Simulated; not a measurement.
N2.25+, 4.75 electrons, occupied as [He] 2s2 2p(up 0.75, down 0) (fractional occupations, a model configuration).

Method: non-relativistic Kohn-Sham, r2SCAN, spin-polarised, spherical densities, point nucleus; meta-GGA in the generalised Kohn-Sham scheme; computed with a radial shooting solver on a logarithmic mesh with Libxc functionals.

Energy parts (hartree):
part                      energy
total                  -52.52445
kinetic                 52.41649
electron-nucleus      -116.66614
Hartree                 17.33832
exchange-correlation    -5.61313

Orbitals (lengths in bohr, moments of r in powers of bohr; r(max) is where P^2 peaks):
| orbital | occ. | eigenvalue (hartree) | r(max) | <1/r> |
|---|---|---|---|---|
| 1s up | 1 | -15.98759 | 0.1485 | 6.645 |
| 1s down | 1 | -15.95717 | 0.1483 | 6.657 |
| 2s up | 1 | -2.04062 | 0.9463 | 1.258 |
| 2s down | 1 | -1.94687 | 0.9569 | 1.233 |
| 2p up | 0.75 | -1.57604 | 0.8526 | 1.164 |
| 2p down | 0 | -1.48308 | 0.8730 | 1.141 |

The highest occupied level is 2p up at -42.886 eV. The electron density at the nucleus is 210.2 e/bohr^3. The density falls to 0.001 e/bohr^3 at r = 2.61 bohr. Spin moment in Bohr magnetons: 0.75.

Timing: the calculation behind this took 0.09 s of wall time on one thread (processor not recorded).
